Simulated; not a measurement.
Species: Ts. Configuration: [Rn] 5f14 6d10 7s2 7p5 (a chosen configuration; the ground configuration is not known).

Method: scalar-relativistic Kohn-Sham, PW91, spin-polarised, spherical densities, finite nucleus; open shells are filled with parallel spins first (spin-orbit coupling, left out, can overturn this in heavy ions); Fermi nuclear charge, rms radius 6.13 fm (estimated from 0.836 A^(1/3) + 0.57 fm); computed with a radial shooting solver on a logarithmic mesh with Libxc functionals.

Energy parts (hartree):
part                        energy
total                  -52891.9498
kinetic                 73099.6182
electron-nucleus      -143711.7602
Hartree                 18466.9046
exchange-correlation     -746.7124

Orbitals (lengths in bohr, moments of r in powers of bohr; <r^-3> diverges for s and p1/2; r(max) is where P^2 peaks):
orbital,occ.,eigenvalue (hartree),<r^-3>,r(max),<1/r>,<r^2>
1s up,1,-7985.246,-,0.004617,211.7,0.0001193
1s down,1,-7985.245,-,0.004617,211.7,0.0001193
2s up,1,-1663.901,-,0.03127,49.91,0.001723
2s down,1,-1663.901,-,0.03127,49.91,0.001723
2p up,3,-1206.293,144500,0.02996,33.38,0.001900
2p down,3,-1206.293,144500,0.02996,33.38,0.001900
3s up,1,-451.2335,-,0.09150,17.51,0.01134
3s down,1,-451.2332,-,0.09150,17.51,0.01134
3p up,3,-329.9530,38810,0.1018,13.09,0.01422
3p down,3,-329.9528,38810,0.1018,13.09,0.01422
3d up,5,-263.2219,3164,0.08482,11.66,0.01228
3d down,5,-263.2217,3164,0.08482,11.66,0.01228
4s up,1,-132.2442,-,0.2033,7.610,0.05058
4s down,1,-132.2439,-,0.2033,7.610,0.05058
4p up,3,-93.09186,11490,0.2319,5.985,0.06628
4p down,3,-93.09155,11490,0.2319,5.985,0.06628
4d up,5,-67.76535,889.0,0.2351,5.322,0.07172
4d down,5,-67.76503,889.0,0.2351,5.322,0.07172
4f up,7,-45.15951,208.6,0.1973,4.944,0.06408
4f down,7,-45.15920,208.6,0.1973,4.944,0.06407
5s up,1,-36.20614,-,0.4030,3.622,0.1918
5s down,1,-36.20555,-,0.4030,3.622,0.1918
5p up,3,-23.01769,3400,0.4683,2.891,0.2641
5p down,3,-23.01715,3400,0.4683,2.891,0.2641
5d up,5,-13.62328,236.3,0.5136,2.477,0.3345
5d down,5,-13.62261,236.3,0.5136,2.478,0.3345
6s up,1,-7.57700,-,0.7830,1.695,0.7504
6s down,1,-7.57551,-,0.7830,1.695,0.7504
5f up,7,-5.15324,43.11,0.5554,2.067,0.4506
5f down,7,-5.15235,43.11,0.5553,2.067,0.4506
6p up,3,-3.79074,770.6,0.9537,1.298,1.171
6p down,3,-3.78934,770.6,0.9538,1.298,1.170
6d up,5,-1.14916,37.22,1.180,0.9607,2.071
6d down,5,-1.14489,37.40,1.179,0.9629,2.059
7s up,1,-0.91114,-,1.676,0.6920,3.925
7s down,1,-0.89811,-,1.671,0.6954,3.895
7p up,3,-0.23724,78.84,2.374,0.4432,9.233
7p down,2,-0.21788,78.66,2.368,0.4416,9.398

The highest occupied level is 7p down at -5.929 eV. Spin moment in Bohr magnetons: 1. The spin density at the nucleus is -63.73 e/bohr^3 (1s -2.42, 2s 1.17, 3s 0.74, 4s 0.19, 5s 0.54, 6s -0.01, 7s -63.95). The electron density at the nucleus is 6.518e+07 e/bohr^3 (large components only). Summed over all electrons, <r^2> = 97.47 bohr^2, which gives a Langevin (diamagnetic) susceptibility term of -77.2 x 10^-6 cm^3/mol. The density falls to 0.001 e/bohr^3 at r = 4.84 bohr.

Cost: the calculation behind this took 0.42 s on one thread (processor not recorded).
